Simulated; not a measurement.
Input and output for Au(CO)(SeMe) (C2H3AuOSe).

```yaml
crystal:
  periodic: [false, false, false]
  atoms:
    - {symbol: Au, position_ang: [0.475295, -1.031033, 1.054075]}
    - {symbol: C, position_ang: [0.443509, -1.163911, 2.985116]}
    - {symbol: O, position_ang: [0.414032, -1.215857, 4.135051]}
    - {symbol: Se, position_ang: [0.540656, -0.906583, -1.345059]}
    - {symbol: C, position_ang: [-0.348069, 0.840835, -1.645992]}
    - {symbol: H, position_ang: [-1.382643, 0.830025, -1.258815]}
    - {symbol: H, position_ang: [-0.370033, 0.984748, -2.742616]}
    - {symbol: H, position_ang: [0.227244, 1.661776, -1.181770]}
basis:
  gaussian: {orbitals: def2-TZVP, fitting: {mean_field: def2-universal-jkfit}}
hamiltonian: {xc: {name: HF}}
correlation: {method: mp2, electrons: all}
scf: {omitted_lower_state_checks: [starts]}
```

```sh
$ dft run in.yaml --threads 2 --pin off --events-out ev --progress --plain --max-ram 4352MiB
```

Shortened log:

```
Functional definition: HF
794 factors; integrals over basis functions are off by at most 8.8e-1 eV
mean field evaluation 1: about -73116.1026 eV, gradient 3.7e1 eV
mean field evaluation 2: about -73117.8208 eV, gradient 3.0e1 eV
mean field evaluation 4: about -73119.3622 eV, gradient 1.7e0 eV
mean field evaluation 8: about -73119.3699 eV, gradient 1.8e-6 eV
mean field -73119.36993766 eV, -2687.0872831199 hartree, gradient 1.8e-6 eV, S^2 0.000000; 0 other end points of the search recorded, 0 dependent functions left out
reference -73119.36993766 eV, -2687.0872831199 hartree; 38, 38 occupied and 161, 161 virtual orbitals, 794 factors
second order -38.15987972 eV of doubles, -0.00000000 eV of singles
Total energy: -73157.52981738 eV, -2688.4896328341 hartree
Checks for a lower state left out: starts
```

Run time 3.9 s (2 threads of Arm Neoverse V1 on a shared host).

In the def2 sets Au takes a core potential; there is no spin–orbit coupling. Correlated methods freeze no core orbitals; core or outer-core shells of Au, Se are correlated, in sets that lack core-valence functions.
